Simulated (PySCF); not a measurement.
CH7AlO, neutral, multiplicity 1. Atoms are numbered in the order given.

```xyz
10

Al     1.2056     0.3333     0.4010
H      1.7537    -1.1655     0.4424
H      1.8491     1.3868    -0.6169
H      0.5945     0.9143     1.7644
C     -1.5997    -0.6807    -0.1063
O     -0.4875     0.0527    -0.6415
H     -2.1163    -0.0996     0.6731
H     -1.1842    -1.5948     0.3364
H     -2.2941    -0.9503    -0.9151
H     -0.7769     0.8387    -1.1278
```

Geometry: B3LYP-D3(BJ)/def2-SVP.

All values below come from B3LYP-D3(BJ)/def2-SVP (PySCF).

Frequencies are harmonic and unscaled.

```
mode  ν (cm⁻¹)  IR (km/mol)  Raman (Å⁴/amu)  depolarisation  moving atoms (share of kinetic energy)
----  --------  -----------  --------------  --------------  --------------------------------------
1           74          0.5             1.5            0.75                          H 79 %, O 13 %
2          119          4.0             0.9            0.75                          H 76 %, O 14 %
3          172          3.8             1.2            0.64         H 48 %, C 22 %, O 18 %, Al 12 %
4          378         51.7             2.1            0.62                 O 39 %, Al 35 %, H 20 %
5          422         59.9             4.7            0.75                                  H 93 %
6          519         61.3            16.6            0.73                          H 84 %, O 10 %
7          543         24.7            16.3            0.74                          H 78 %, O 14 %
8          771        464.0             5.4            0.75                                  H 92 %
9          783        320.0            11.9            0.74                                  H 94 %
10         796        202.9            12.1            0.75                                  H 94 %
11        1044         52.0            10.2            0.28                  C 46 %, O 38 %, H 15 %
12        1094         74.3             3.5            0.66                           H 84 %, O 8 %
13        1174          1.1             3.2            0.75                          H 77 %, C 18 %
14        1345         36.8             1.2            0.75                  H 75 %, C 14 %, O 11 %
15        1464          3.7             8.0            0.73                                  H 92 %
16        1473          7.1            10.9            0.74                                  H 93 %
17        1480         10.6            13.2            0.74                                  H 97 %
18        1853        310.6            47.1            0.52                                  H 96 %
19        1871        274.2            83.7            0.27                                  H 96 %
20        1888         88.1           196.8            0.06                                  H 99 %
21        3044         24.4           117.6            0.03                                  H 97 %
22        3141         13.0            66.9            0.69                          H 90 %, C 10 %
23        3172          2.3            39.6            0.73                          H 90 %, C 10 %
24        3808        115.9            50.1            0.21                                  H 94 %
```
